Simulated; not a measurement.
Starting geometry of a relaxation: C4H6Si, drawn as C#C/C=[SiH]/C.

```xyz
11

Si    -0.6913     0.1421     0.0262
C      0.9522    -0.1511     0.0291
C      1.7818     0.4057     1.0597
C      2.4800     0.8726     1.9247
C     -1.7682    -0.5830    -1.3151
H     -1.2936     0.9721     1.0801
H      1.3928    -0.7617    -0.7470
H      3.0926     1.2826     2.6840
H     -2.5344    -1.2415    -0.8571
H     -1.1430    -1.1747    -2.0150
H     -2.2688     0.2370    -1.8696
```
Charge 0, spin multiplicity 1.

Calculation: B3LYP (VWN5)-D3(BJ)/def2-TZVP, restricted.

After 10 energy evaluations the energy has fallen by 2.60 kcal/mol and the intended bonds are there. The end point (Cs): minimum.

Final geometry:
```xyz
11

Si    -0.7286     0.1415     0.0153
C      0.9705    -0.1095     0.0947
C      1.8232     0.4130     1.0812
C      2.5542     0.8634     1.9307
C     -1.7923    -0.5879    -1.3286
H     -1.4193     0.9594     1.0288
H      1.4337    -0.7205    -0.6761
H      3.1981     1.2585     2.6764
H     -2.5593    -1.2431    -0.9098
H     -1.1791    -1.1700    -2.0178
H     -2.3010     0.1953    -1.8950
```

Another start of this set ends 20.4 kcal/mol lower at this level (bonds 3 C–C, 6 C–H, 2 C–Si; C2v). Bonds are judged by distance (1.2 times the sum of covalent radii, 1.32 for bridging hydrogen, 1.5 where pieces are held stiffly; atoms across a flat four-ring of two O, N, S or halogen bridges, and doubly bridged s-block atoms, are not joined).
